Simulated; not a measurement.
Coherent X-ray form factor from a spherical all-electron density. All-electron calculation, non-relativistic Kohn-Sham, SOGGA, spin-unpolarised, spherical densities, point nucleus. Program: a radial shooting solver on a logarithmic mesh with Libxc functionals.

sin(theta)/lambda (1/angstrom),f0 (electrons)
0.05,92.124
0.1,89.646
0.15,85.960
0.2,81.569
0.25,76.946
0.3,72.438
0.4,64.413
0.5,57.804
0.6,52.259
0.8,43.397
1,36.848
1.25,30.683
1.5,25.625
2,18.093

The species is in the configuration that NIST lists as its ground one. Which atom or ion scatters so?

Answer. The berkelium ion Bk4+, [Rn] 5f7. Extrapolating in s^2 from the first two rows gives f0(0) = 93.0, near the electron count 93; among species with that count, the fall with angle is slower the higher Z, and the table is that of Z = 97; from so few rows the species is fixed only to a neighbour or two.

Time and hardware: the run behind this took 0.19 s (wall time) on one thread (processor not recorded).
